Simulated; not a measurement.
boron oxyfluoride (BFO), singlet, geometry from GFN2-xTB.

Here is a job for the program.
Input:
```yaml
crystal:
  periodic: [false, false, false]
  atoms:
    - {symbol: F, position_ang: [-0.00000000, -0.00000000, -1.18925373]}
    - {symbol: B, position_ang: [0.00000000, 0.00000000, 0.09250195]}
    - {symbol: O, position_ang: [0.00000000, 0.00000000, 1.28009672]}
basis:
  gaussian:
    orbitals: 6-31G__.json
hamiltonian:
  xc: {name: BHLYP}
```
The basis file holds 6-31G** in the JSON format of the Basis Set Exchange.

### Question
What number of basis functions does BHLYP/6-31G** give?

### Answer
45

### Question
Estimate the total energy that BHLYP/6-31G** returns for this input.

### Answer
-199.9146 Eh
